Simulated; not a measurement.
Other settings, tried on MgMe(SMe) (C₂H₆MgS).

```yaml
crystal:
  periodic: [false, false, false]
  atoms:
    - {symbol: Mg, position_ang: [0.321094, -0.814017, 0.231349]}
    - {symbol: C, position_ang: [0.514367, -1.269004, 2.269881]}
    - {symbol: H, position_ang: [-0.473109, -1.316286, 2.776246]}
    - {symbol: H, position_ang: [1.125241, -0.510775, 2.804399]}
    - {symbol: H, position_ang: [1.007994, -2.253199, 2.418494]}
    - {symbol: S, position_ang: [0.106645, -0.369120, -2.048825]}
    - {symbol: C, position_ang: [-0.545047, 1.361111, -2.083969]}
    - {symbol: H, position_ang: [-1.425791, 1.505424, -1.427012]}
    - {symbol: H, position_ang: [-0.866251, 1.564680, -3.124228]}
    - {symbol: H, position_ang: [0.234837, 2.101196, -1.816335]}
basis:
  gaussian: {orbitals: def2-mTZVPP}
magnetization: {spin_polarized: true, initial_magnetization: 2}
hamiltonian: {xc: {name: B3LYP5}}
scf: {omitted_lower_state_checks: [starts]}
output: {forces: true}
```

```sh
$ dft run in.yaml --threads 4 --pin off --events-out ev --progress --plain --max-ram 3916MiB
```

It prints (some lines left out):

```
Functional definition: B3LYP5
1032 factors; integrals over basis functions are off by at most 1.2e-3 eV
mean field evaluation 1: about -18433.4053 eV, gradient 5.0e1 eV
mean field evaluation 2: about -18413.7311 eV, gradient 6.9e1 eV
mean field evaluation 4: about -18441.7592 eV, gradient 2.0e1 eV
mean field evaluation 8: about -18445.4073 eV, gradient 6.1e0 eV
mean field evaluation 16: about -18445.9016 eV, gradient 5.7e-2 eV
mean field -18445.90167409 eV, -677.8743834416 hartree, gradient 2.4e-5 eV, S^2 2.005550; 0 other end points of the search recorded, 0 dependent functions left out
reference -18445.90197401 eV, -677.8743944633 hartree; 24, 22 occupied and 85, 87 virtual orbitals, 1032 factors
Total energy: -18445.90197401 eV, -677.8743944633 hartree
Atom 0 at     0.321094    -0.814017     0.231349 Å, force    -0.049141    -0.134335     0.769796 eV/Å
Atom 1 at     0.514367    -1.269004     2.269881 Å, force     0.348662    -0.563672     2.547452 eV/Å
Atom 2 at    -0.473109    -1.316286     2.776246 Å, force     0.161670     0.115772    -0.533208 eV/Å
Atom 3 at     1.125241    -0.510775     2.804399 Å, force    -0.190071    -0.110822    -0.499112 eV/Å
Atom 4 at     1.007994    -2.253199     2.418494 Å, force    -0.142915     0.318337    -0.420959 eV/Å
Atom 5 at     0.106645    -0.369120    -2.048825 Å, force    -0.209362     0.776830    -1.747704 eV/Å
Atom 6 at    -0.545047     1.361111    -2.083969 Å, force    -0.513477     0.443450    -0.385535 eV/Å
Atom 7 at    -1.425791     1.505424    -1.427012 Å, force     0.544221    -0.224688    -0.126993 eV/Å
Atom 8 at    -0.866251     1.564680    -3.124228 Å, force     0.280648    -0.120627     0.461080 eV/Å
Atom 9 at     0.234837     2.101196    -1.816335 Å, force    -0.230237    -0.500247    -0.064817 eV/Å
Dipole moment:    -0.192274     0.379848    -0.219641 e Å
Checks for a lower state left out: starts
```

Run time 8.1 s (4 threads of Intel Xeon on a shared host).
